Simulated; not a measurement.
Results of a calculation; reference values are marked as such.
Problem. No IV, 99 electrons, occupied as [Rn] 5f13 (the NIST ground configuration). Level of theory: Dirac Kohn-Sham, BLYP, spin-unpolarised, spherical densities, finite nucleus; open shells fill j = l - 1/2 first; Fermi nuclear charge, rms radius 5.9 fm (estimated from 0.836 A^(1/3) + 0.57 fm) (a radial shooting solver on a logarithmic mesh with Libxc functionals). Some entries of the table are withheld. Estimate them.

orbital,occ.,eigenvalue (eV),r(max) (bohr)
1s1/2,2,-149510.0,0.006636
2s1/2,2,-29109.38,0.04114
2p1/2,2,-28224.56,0.02830
2p3/2,4,-21737.13,0.03864
3s1/2,2,-7600.362,(1)
3p1/2,2,-7183.221,0.1074
3p3/2,4,-5648.696,0.1276
3d3/2,4,-4992.637,0.09729
3d5/2,6,-4702.535,0.1025
4s1/2,2,-2066.604,0.2591
4p1/2,2,(2),(3)
4p3/2,4,(4),(5)
4d3/2,4,-1140.418,0.2784
4d5/2,6,-1066.712,0.2888
4f5/2,6,-658.8236,0.2400
4f7/2,8,-638.1057,0.2444
5s1/2,2,-500.9058,(6)
5p1/2,2,(7),0.5342
5p3/2,4,(8),0.6092
5d3/2,4,-186.9311,0.6419
5d5/2,6,-170.6304,0.6651
6s1/2,2,-93.2606,(9)
6p1/2,2,-68.1199,1.179
6p3/2,4,-50.4874,1.395
5f5/2,6,-37.4542,0.7739
5f7/2,7,-34.9907,0.7905

Solution. 
(1) 3s1/2 r(max) (bohr): 0.1170
(2) 4p1/2 eigenvalue (eV): -1870.175
(3) 4p1/2 r(max) (bohr): 0.2540
(4) 4p3/2 eigenvalue (eV): -1449.909
(5) 4p3/2 r(max) (bohr): 0.2920
(6) 5s1/2 r(max) (bohr): 0.5249
(7) 5p1/2 eigenvalue (eV): -418.4362
(8) 5p3/2 eigenvalue (eV): -307.5489
(9) 6s1/2 r(max) (bohr): 1.095

Timing: the run behind this took 0.26 s on one thread (processor not recorded).
